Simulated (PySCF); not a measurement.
Computed structure and properties of Yb(CH3)3

System: Yb(CH3)3 (singlet in the valence; each metal's 4f electrons, 13 of them, lie in its core potential, out of spins and levels); start: displaced along the imaginary mode (C3). Method: PySCF 2.14.0, RKS PBE0, Yb lcecp-1-SVP with ECP59, C def2-SVP, H def2-SVP; non-relativistic Hamiltonian with scalar-relativistic core potentials where named; density fitting; no spin-orbit coupling.

Input of the relaxation:

```python
mol = gto.M(atom='''
Yb    -0.00000     0.00000     0.01012
C      2.34526    -0.00664    -0.03946
H      2.77473     0.69850    -0.80902
H      2.78530     0.32668     0.94660
H      2.78715    -1.02209    -0.25000
C     -1.16688     2.03438    -0.03946
H     -1.99228     2.05374    -0.80902
H     -1.67556     2.24880     0.94660
H     -0.50841     2.92479    -0.25000
C     -1.17838    -2.02773    -0.03946
H     -0.78245    -2.75224    -0.80902
H     -1.10974    -2.57548     0.94660
H     -2.27873    -1.90269    -0.25000''',
    basis={'Yb': 'lcecp-1-SVP', 'C': 'def2-SVP', 'H': 'def2-SVP'},
    ecp={'Yb': 'lcecp-1-SVP'},
    charge=0, spin=0)
mf = dft.RKS(mol, xc='PBE0')
mf.grids.atom_grid = (50, 194)  # f atoms: unpruned, at least (60, 302)
mf = mf.density_fit()  # fitting sets: Yb AutoAux, C def2-universal-JKFIT, H def2-universal-JKFIT
mf.conv_tol = 1e-08; mf.max_cycle = 55
mf.kernel(dm0)  # dm0: converged density of the start geometry
# quasi-Newton relaxation in Cartesian coordinates to a largest gradient under 0.00045 Eh/bohr, steps kept in the point group
```

Run from Python with OMP_NUM_THREADS=2; the lines above give its settings. Where DIIS fails, smearing, a level shift and second-order steps follow.
It took 3.2 min on 2 threads of Arm Neoverse V2 (shared host), from the converged density of the start.

Course of the relaxation:

```csv
step,energy above end (eV),largest force component within the symmetry (eV/Å)
0,0.1128,0.590
1,0.0529,0.029
2,0.0523,0.033
3,0.0490,0.054
4,0.0459,0.117
5,0.0434,0.177
6,0.0383,0.167
7,0.0204,0.207
12,0.0030,0.079
13,0.0009,0.049
14,0.0002,0.020
15,0.0002,0.033
16,0.0001,0.020
17,0.0000,0.010
```
(The steps between are left out.)

Relaxed geometry (C3):

```xyz
13

Yb    0.0000    0.0000    0.7214
C     2.2149   -0.0036    0.0134
H     2.3540    0.7046   -0.8268
H     2.9551    0.2956    0.7820
H     2.5372   -0.9955   -0.3576
C    -1.1043    1.9200    0.0134
H    -1.7872    1.6863   -0.8268
H    -1.7335    2.4114    0.7820
H    -0.4065    2.6951   -0.3576
C    -1.1106   -1.9164    0.0134
H    -0.5668   -2.3909   -0.8268
H    -1.2216   -2.7070    0.7820
H    -2.1307   -1.6995   -0.3576
```

| contact | Å |
| --- | --- |
| Yb1–C2 (CH3) | 2.325 |
| Yb1–C6 (CH3) | 2.325 |
| Yb1–C10 (CH3) | 2.325 |

On the finer grid (75, 302):

The HOMO is -6.29 eV, the LUMO is -1.68 eV and the dipole about the centre of mass is 3.68 D. The set of Mulliken populations of Yb1 outside the core potential is s 2.52, p 6.27, d 1.11, f 0.02 and the D3(BJ) dispersion energy (not in the energies) is -0.196 eV.

| atom | Mulliken (e) | Löwdin (e) | spin (e) |
| --- | --- | --- | --- |
| Yb1 | 1.08 | 0.72 | 0.00 |
| C2 | -0.56 | -0.39 | 0.00 |
| H3 | 0.07 | 0.05 | 0.00 |
| H4 | 0.06 | 0.05 | 0.00 |
| H5 | 0.07 | 0.05 | 0.00 |
| C6 | -0.56 | -0.39 | 0.00 |
| H7 | 0.07 | 0.05 | 0.00 |
| H8 | 0.06 | 0.05 | 0.00 |
| H9 | 0.07 | 0.05 | 0.00 |
| C10 | -0.56 | -0.39 | 0.00 |
| H11 | 0.07 | 0.05 | 0.00 |
| H12 | 0.06 | 0.05 | 0.00 |
| H13 | 0.07 | 0.05 | 0.00 |

The 4f levels lie in the core potential and are missing. Their spin isn't counted.

No frequency check is given for this geometry.

Taking off one CH3 (charge -1, singlet; the rest: singlet) in vacuum, both parts rigid, costs 9.70 eV; the small basis without counterpoise inflates it. Most of it is the attraction of opposite charges; other ways to part are cheaper, and one spin state was tried for the rest.

Rigid scan of CH3 along the line from its metal:

```json
{"distance to C2 (Å)": "2.03", "energy (eV)": "0.625"}
{"distance to C2 (Å)": "2.13", "energy (eV)": "0.244"}
{"distance to C2 (Å)": "2.23", "energy (eV)": "0.054"}
{"distance to C2 (Å)": "2.33", "energy (eV)": "0.000"}
{"distance to C2 (Å)": "2.43", "energy (eV)": "0.041"}
{"distance to C2 (Å)": "2.53", "energy (eV)": "0.146"}
{"distance to C2 (Å)": "2.73", "energy (eV)": "0.474"}
{"distance to C2 (Å)": "3.03", "energy (eV)": "1.082"}
{"distance to C2 (Å)": "3.43", "energy (eV)": "1.880"}
{"distance to C2 (Å)": "3.93", "energy (eV)": "2.711"}
```

One start shape was tried, so this needn't be the lowest isomer.

An lcecp potential fixes the number of 4f electrons, so in runs with it no electron can move into or out of that shell.
